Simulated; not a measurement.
The same path of BrH3Si + H4Si (10 atoms, charge 0, multiplicity 1) was run twice with different band settings. Lost on the way: Si1–Br2, H6–Si7. Made: Si1–Si7, Br2–H6.

These are results of RKS B3LYP-D4/def2-SVP, not measurements.

Relaxed end points:

```xyz
10
Properties=species:S:1:pos:R:3
Si -1.977 0.100 -0.538
Br -1.570 -2.101 -0.413
H -1.533 0.595 -1.868
H -1.222 0.785 0.544
H -3.437 0.323 -0.363
H 1.210 -0.896 1.405
Si 1.948 0.056 0.530
H 3.382 -0.343 0.441
H 1.346 0.048 -0.834
H 1.854 1.433 1.097
```

```xyz
10
Properties=species:S:1:pos:R:3
Si -1.193 0.819 -0.263
Br -0.348 -2.955 -0.355
H -1.571 0.087 -1.505
H -1.541 2.262 -0.441
H -1.983 0.283 0.884
H 0.608 -2.880 0.705
Si 1.119 0.624 0.167
H 1.389 -0.438 1.182
H 1.868 0.286 -1.079
H 1.652 1.912 0.705
```

Common settings: movable images 7; climbing image yes; spring 5.0 eV/Å²; optimiser quadratic models (default); force threshold 0.05 eV/Å; iteration limit 60; end points relaxed.

| run | start path |
| --- | --- |
| 1 | through a guess of the saddle point |
| 2 | straight line |

Q: What does each run give, and how far can it be trusted?

A: Run 1: converged after 33 iterations, highest image 2.468 eV above the first end. A structure lower than the first end lies on the path between it and the top, so the climb from that side starts below the end, which may itself be a saddle point or a shallow side well. Neighbouring images differ by up to 2.3 eV, so the band resolves the path poorly. A vibrational analysis at the climbing image gives one clearly imaginary mode, 739i cm⁻¹: a first-order saddle point.
Run 2: converged after 18 iterations, highest image 2.461 eV above the first end. Neighbouring images differ by up to 1.5 eV, so the band resolves the path poorly. The order of the stationary point at the top wasn't checked.
The orbitals stay closed-shell, which can raise the energy where a bond breaks towards radicals; this wasn't checked here.

Wall-clock times: B3LYP-D4/def2-SVP relaxation (2 runs, 10 atoms), 20 to 49 s each; B3LYP-D4/def2-SVP vibrational analysis, 86 s; B3LYP-D4/def2-SVP path search (2 runs, 10 atoms), 4.1 to 7 min each. They ran on 2 threads of AMD EPYC 7B13 (Zen 3). Launch command: `dft run input.yaml --threads 2 --pin off --max-ram 3072MiB --backend cpu --events-out ev --progress --plain --runs-dir out`. The times give a sense of scale, and aren't a controlled comparison. The hosts were shared with other jobs. The program was a development build.
